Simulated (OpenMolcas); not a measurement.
**Pa3+ in octahedral coordination: ligands and hosts compared**

```json
{
  "Program": "OpenMolcas",
  "Method": "CASSCF",
  "Active space": "2 electrons in 7 orbitals (5f)",
  "Spin-orbit coupling": "RASSI with atomic mean-field integrals over the reference wave functions"
}
```

Distances were set from a Shannon-type radius of the metal (high-spin where two are listed) plus a fixed donor radius (O 1.38, H2O 1.36, F 1.31, I 2.13, Cl 1.76 Å), in hosts weighted 0.65 to 0.35 with the host's distance in the model lattice. Anionic complexes are neutralised by point charges, and hosts are embedded clusters. Ligand basis ANO-RCC-VDZP. States (labels of the rotation group of each site). Energies in cm-1 above the lowest state or level, χT in cm3 K/mol; under a threefold ground state the first gap can be a small split of the lowest multiplet, not the spin-orbit step.

| Ligand or host | R (Å) | Metal basis | Outer charge (e at Å behind ligand) | Ground state | First state of that spin | First gap with spin-orbit (degeneracies) | Width of lowest J | χT at 300 K |
| --- | --- | --- | --- | --- | --- | --- | --- | --- |
| SrO | 2.476 | ANO-RCC-VDZP |  | 3T1 | 3T2 1865 | 1208 (1, 3) | 3444 | 0.442 |
| H2O | 2.4 | ANO-RCC-VDZP |  | 3T1 | 1280 | 911.3 (1, 3) | 2414 | 0.589 |
| KCdF3 | 2.28 | ANO-RCC-VDZP |  | 3T1 | 3T1 1844 | 1315 (1, 3) |  | 0.383 |
| I | 3.17 | ANO-RCC-VDZP | 0.5 at 2.8 | 3T1 | 3T2 408.3 | 220.3 (1, 3) | 584 | 1.452 |
| Cl | 2.8 | ANO-RCC-VDZP | 0.5 at 2.8 | 3T1 | 3T2 721.6 | 412.7 (1, 3) | 1160 | 1.168 |
| F | 2.35 | ANO-RCC-VDZP | 0.5 at 3.2 | 3T1 | 3T2 1662 | 986.6 (1, 3) | 2829 | 0.570 |
| CaO | 2.415 | ANO-RCC-VDZP |  | 3T1 | 3T1 2304 | 1470 (1, 3) |  | 0.337 |
| Cs2NaYF6 | 2.29 | ANO-RCC-VDZP |  | 3T1 | 3T1 1847 | 1261 (1, 3) | 3372 | 0.409 |
| CsCaF3 | 2.32 | ANO-RCC-VDZP |  | 3T1 | 3T1 1804 | 1172 (1, 3) | 3125 | 0.450 |

The rows also differ in their outer charges, so part of each step comes from that.

Without dynamic correlation the ligand-field splitting of an f shell can come out too small, at times by half. No measured value stands beside these numbers; the geometry is a model, was not optimised and need not be the one that this ion takes.

Timing: 9 timed runs behind this (inputs of 7 to 19 atoms) took 34 s to 3.9 min of wall time each (median 40 s), on one thread of Arm Neoverse V1 or Arm Neoverse V2. Launch command of the longest: `OMP_NUM_THREADS=1 MOLCAS_MEM=3686 MOLCAS_PROJECT=a pymolcas a.inp > a.log`. The machines were shared with other jobs.
